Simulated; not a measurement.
Species: N4+. Configuration: [He] 2s0.5 3s0.5 (fractional occupations, a model configuration). Method: non-relativistic Kohn-Sham, B86b exchange with PBE correlation, spin-polarised, spherical densities, point nucleus; open shells are filled with parallel spins first; computed with a radial shooting solver on a logarithmic mesh with Libxc functionals.

Normalised radial functions P(r) = r R(r), r in bohr:

| r | 2s up | 2p up |
|---|---|---|
| 0.01006 | 0.0995 | 0.0016 |
| 0.01397 | 0.1344 | 0.0031 |
| 0.01954 | 0.1806 | 0.0059 |
| 0.02735 | 0.2389 | 0.0112 |
| 0.03827 | 0.3085 | 0.0211 |
| 0.05312 | 0.3832 | 0.0386 |
| 0.07434 | 0.4552 | 0.0704 |
| 0.104 | 0.5005 | 0.1251 |
| 0.1444 | 0.4850 | 0.2117 |
| 0.2021 | 0.3644 | 0.3461 |
| 0.2828 | 0.1017 | 0.5313 |
| 0.3957 | -0.2954 | 0.7494 |
| 0.5493 | -0.7214 | 0.9382 |
| 0.7686 | -1.0145 | 1.0126 |
| 1.076 | -0.9747 | 0.8711 |
| 1.493 | -0.6361 | 0.5542 |
| 2.089 | -0.2555 | 0.2309 |
| 2.924 | -0.0540 | 0.0536 |
| 4.091 | -0.0046 | 0.0053 |
| 5.68 | -0.0001 | 0.0002 |
| 7.948 | 0.0000 | 0.0000 |

2s up: eigenvalue -92.922 eV, 1 radial node at r = 0.311 bohr, <r> = 1.03 bohr, 90 % of the charge inside 1.58 bohr. 2p up (empty): eigenvalue -83.479 eV, 0 radial nodes, <r> = 0.935 bohr, 90 % of the charge inside 1.51 bohr.

Run time: the calculation behind this took 0.08 s (wall time) on one thread (processor not recorded).
